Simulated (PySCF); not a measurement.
H₃BeFGe, singlet, geometry from GFN2-xTB (such geometries of metal compounds can be far from the true shape).

Here is a job for PySCF.
```python
from pyscf import gto, scf, dft, solvent

mol = gto.Mole()
mol.atom = '''
    Be   -0.34748178    0.97056370   -0.87185595
    F    -0.64988872    1.96455296   -1.76282013
    Ge    0.19013974   -0.57177422    0.51309672
    H     1.04823141   -1.69910697    0.02173284
    H     0.98657756   -0.19092631    1.72523557
    H    -0.88035517   -1.37642320    1.18674160
'''
mol.basis = '6-31g'
mol.verbose = 4
mol.build()

mf = dft.RKS(mol)
mf.xc = 'pbe0'
mf = mf.PCM()
mf.with_solvent.method = 'IEF-PCM'
mf.with_solvent.eps = 4.7113
mf.with_solvent.vdw_scale = 1.0
mf.kernel()
```

What does this run give for the total energy, number of basis functions, Mulliken (on the basis functions themselves) charges in atom order, HOMO energy?


* **total energy**: -2192.7084 Eh
* **number of basis functions**: 51
* **Mulliken (on the basis functions themselves) charges in atom order**: Be1 0.72, F2 -0.43, Ge3 -0.14, H4 -0.05, H5 -0.05, H6 -0.05
* **HOMO energy**: -8.21 eV
